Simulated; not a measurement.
Reactions of C₄H₇F, SMILES `CC=CCF`.

Calculated with an electronic-structure code (gas phase, PBE0-D4/def2-TZVP geometries, no zero-point term in ΔE). CCSD(T)/CBS adds triple-zeta CCSD(T) − MP2 to the extrapolated MP2 energy (def2 sets, frozen cores). This one scheme is used for every species. Double bonds are as drawn, so ΔE can hold a change between cis and trans. DFT in def2-TZVPP. Elements past krypton have def2 core potentials. For Br, Sn outer-core shells are correlated without core-valence functions, which leaves a few kJ/mol of doubt a bond. Scalar relativity is left out up to krypton. One conformer a species, not always the lowest.

```tsv
reaction	CCSD/CBS(def2) (eV)	B2PLYP (eV)	CCSD(T)/CBS(def2) (eV)
`C/C=C/CF` + `C[NH][AlH2]` → `C[N](C)[AlH2]` + `C=CCF`	0.41	0.40	0.39
`C/C=C/CF` + `S[SiH2]Cl` → `FCS[SiH2]Cl` + `C=CC`	0.25	0.24	0.22
`C/C=C/CF` + H₂ → `C=CCF` + CH₄	-0.64	-0.65	-0.60
`C/C=C/CF` + `N[SiH2][AlH2]` → `CN[SiH2][AlH2]` + `C=CCF`	0.58	0.57	0.57
`C/C=C/CF` + HBr → `FC/C=C/Br` + CH₄	0.19	0.13	0.16
`C/C=C/CF` + H₂ → `C=CC` + `CF`	-0.48	-0.48	-0.44
`C/C=C/CF` + `[SnH4]` → `F[CH2][SnH3]` + `C=CC`	0.13	0.16	0.12
```

Largest T1 diagnostic: 0.013, for `[SnH4]`.

Wall times of runs on species here (2 to 12 atoms): PBE0-D4/def2-TZVPP single point (16 runs), 0.05 to 6 s each; PBE0-D4/def2-TZVP vibrational analysis (14 runs), 0.15 s to 5.2 min each. They ran on 2 to 4 threads of various AMD EPYC, Arm Neoverse and Intel Xeon processors (where recorded). Some hosts were shared with other jobs. The program was a development build.
